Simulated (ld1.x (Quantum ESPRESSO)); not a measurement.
# neodymium: variants of one RRKJ potential

Base potential:

Nd (Z = 60), norm-conserving RRKJ (Kleinman–Bylander form), made with ld1.x (Quantum ESPRESSO) 7.5 (revPBE, non-relativistic). Core [Kr] 4d10, reference 4f4 5s2 5p6 5d0.5 6s1.5 6p0. Waves: 5s (bound): rc 2.35 bohr; 5p (bound): rc 2.20 bohr; 5d (bound): rc 2.90 bohr; 4f (bound): rc 0.90 bohr. Local part: all-electron potential smoothed inside 2.50 bohr (lloc = -2). Core correction: none.

Occupied shells without a wave of their own: 6s. They enter only through the test configuration that unscreens the potential.

All-electron outer shells of the reference configuration (revPBE, non-relativistic, ld1.x):

```tsv
shell	level (eV)	outermost node (bohr)	outermost maximum (bohr)
4p	-216.46	0.32	0.60
4d	-118.30	0.29	0.62
5s	-35.34	0.76	1.39
5p	-20.80	0.79	1.54
4f	-3.74	–	0.65
6s	-2.96	1.88	4.18
5d	-1.89	0.88	2.18
6p	-1.17	2.19	5.30
```

Cutoffs, loose and tight: the cutoffs (Ry, on a coarse ladder) from which the occupation-weighted sum of valence levels, in a spherical-Bessel basis at the reference potential, stays within 10 and 1 mRy of its value at 400 Ry. They do not see the model core or the augmentation charge, which bear on the density cutoff. Test errors are all-electron minus pseudo excitation energies from the reference, over the configurations 4f4 5s2 5p6 5d0 6s2 6p0; 4f4 5s2 5p6 5d0 6s1 6p0; 4f4 5s2 5p6 5d0 6s0 6p0; 4f2 5s2 5p6 5d0 6s0 6p0; 4f3 5s2 5p6 5d0 6s0 6p0; 4f3 5s2 5p6 5d1 6s1 6p0; 4f3 5s2 5p6 5d1 6s2 6p0. A dash means not determined; rows that change the core or the reference have their own tests.

Cutoffs are not given where the Bessel-basis levels miss the radial ones by over 6 mRy, ghosts where they miss by over 20 mRy; a channel whose overlap is not positive is not tested.

| change | outcome | bound ghosts | largest test error (meV) |
| --- | --- | --- | --- |
| base | generated, misses its reference levels by 1.15 eV | not determined | no test is counted, since the test run did not reproduce the reference configuration |
| wave 5p (bound): rc 2.20 bohr becomes 5p (bound): rc 1.50 bohr | failed: compute_phi: phi has nodes before r_c | – | – |
| wave 5p (bound): rc 2.20 bohr becomes 5p (bound): rc 1.76 bohr | failed: compute_phi: phi has nodes before r_c | – | – |
| wave 5p (bound): rc 2.20 bohr becomes 5p (bound): rc 1.94 bohr | generated, misses its reference levels by 1.15 eV | not determined | no test is counted, since the test run did not reproduce the reference configuration |
| wave 5p (bound): rc 2.20 bohr becomes 5p (bound): rc 2.22 bohr | generated, misses its reference levels by 1.15 eV | not determined | no test is counted, since the test run did not reproduce the reference configuration |
| wave 5p (bound): rc 2.20 bohr becomes 5p (bound): rc 2.56 bohr | generated, misses its reference levels by 1.16 eV | not determined | no test is counted, since the test run did not reproduce the reference configuration |
| wave 5p (bound): rc 2.20 bohr becomes 5p (bound): rc 2.82 bohr | generated, misses its reference levels by 1.16 eV | not determined | no test is counted, since the test run did not reproduce the reference configuration |
| wave 5p (bound): rc 2.20 bohr becomes 5p (bound): rc 3.08 bohr | generated, misses its reference levels by 1.16 eV | not determined | no test is counted, since the test run did not reproduce the reference configuration |
| wave 5p (bound): rc 2.20 bohr becomes 5p (bound): rc 3.26 bohr | generated, misses its reference levels by 1.16 eV | not determined | no test is counted, since the test run did not reproduce the reference configuration |

Reading the sweep of the p radius (base included, trends over the rows without a ghost): The generation fails at 1.5, 1.76 bohr.

Time and hardware: 9 timed runs behind this (2 unconverged or failed) lasted 0.08 to 2.7 s of wall time each (median 2.4 s), on one thread (processor not recorded).
